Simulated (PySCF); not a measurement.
# Run times: astatine in aug-cc-pVQZ-PP with ECP60MDF

Measured wall times of calculations with PySCF 2.14 in aug-cc-pVQZ-PP with ECP60MDF, with a scalar-relativistic core potential, run from one Python driver. Hardware: 1 thread of Neoverse-V1 on a shared host, 1.3 GiB allowed. The two-electron integrals over 92 functions were computed once and kept in memory (1.4 CPU seconds with the set-up); the times below exclude them. Kohn-Sham runs start from converged Hartree-Fock orbitals.

Launch command (the driver calls PySCF for each step listed in the task file):

```bash
OMP_NUM_THREADS=1 python atomrun2.py TASK.json OUT
```

```json
{"species": "At²⁺ [Xe] 4f14 5d10 6s2 6p2 7s1", "step": "UHF", "iterations": "9", "wall time (s)": "1.6"}
{"species": "At²⁺ [Xe] 4f14 5d10 6s2 6p2 7s1", "step": "LDA", "iterations": "8", "wall time (s)": "1.9"}
{"species": "At²⁺ [Xe] 4f14 5d10 6s2 6p2 7s1", "step": "PBE", "iterations": "9", "wall time (s)": "3.1"}
{"species": "At²⁺ [Xe] 4f14 5d10 6s2 6p2 7s1", "step": "PBE0", "iterations": "13", "wall time (s)": "5.4"}
{"species": "At²⁺ [Xe] 4f14 5d10 6s2 6p2 7s1", "step": "B3LYP", "iterations": "10", "wall time (s)": "4.4"}
{"species": "At²⁺ [Xe] 4f14 5d10 6s2 6p2 7s1", "step": "TPSS", "iterations": "9", "wall time (s)": "8.1"}
{"species": "At²⁺ [Xe] 4f14 5d10 6s2 6p2 7s1", "step": "BP86", "iterations": "9", "wall time (s)": "3.1"}
{"species": "At²⁺ [Xe] 4f14 5d10 6s2 6p2 7s1", "step": "MP2 (5 electrons)", "iterations": "", "wall time (s)": "0.39"}
```

Peak memory of the process: 0.37 GiB. Times on a shared host vary from run to run.
